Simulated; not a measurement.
Cl IV, configuration [Ne] 3s1.5 3p2 4p0.5 (fractional occupations, a model configuration).

Calculated with a radial shooting solver on a logarithmic mesh with Libxc functionals: non-relativistic Kohn-Sham, TASK exchange with Perdew-Wang LDA correlation, spin-polarised, spherical densities, point nucleus; open shells are filled with parallel spins first; meta-GGA in the generalised Kohn-Sham scheme.

Energy parts (hartree):
part                       energy
total                  -456.35901
kinetic                 455.57901
electron-nucleus      -1061.27671
Hartree                 175.91207
exchange-correlation    -26.57338

Orbitals (lengths in bohr, moments of r in powers of bohr):
| orbital | occ. | eigenvalue (hartree) | <1/r> |
|---|---|---|---|
| 1s up | 1 | -103.2393 | 16.53 |
| 1s down | 1 | -103.2052 | 16.53 |
| 2s up | 1 | -11.32728 | 3.307 |
| 2s down | 1 | -11.30422 | 3.307 |
| 2p up | 3 | -9.09236 | 3.213 |
| 2p down | 3 | -9.05341 | 3.214 |
| 3s up | 1 | -2.42206 | 1.001 |
| 3s down | 0.5 | -2.12976 | 0.9528 |
| 3p up | 2 | -1.87463 | 0.9183 |
| 4p up | 0.5 | -0.64170 | 0.3278 |

The highest occupied level is 4p up at -17.462 eV. Summed over all electrons, <r^2> = 18.47 bohr^2, which gives a Langevin (diamagnetic) susceptibility term of -14.6 x 10^-6 cm^3/mol. The electron density at the nucleus is 3216 e/bohr^3. Virial ratio -V/T = 2.00171. The spin density at the nucleus is 8.140 e/bohr^3 (1s -0.511, 2s 0.258, 3s 8.393), a Fermi contact field of 427 T. The density falls to 0.001 e/bohr^3 at r = 3.91 bohr. Spin moment in Bohr magnetons: 3.

Empty levels of this run are not shown, since the potential may be unsettled where no density lies.

Time and hardware: the calculation behind this took 0.16 s on one thread (processor not recorded).
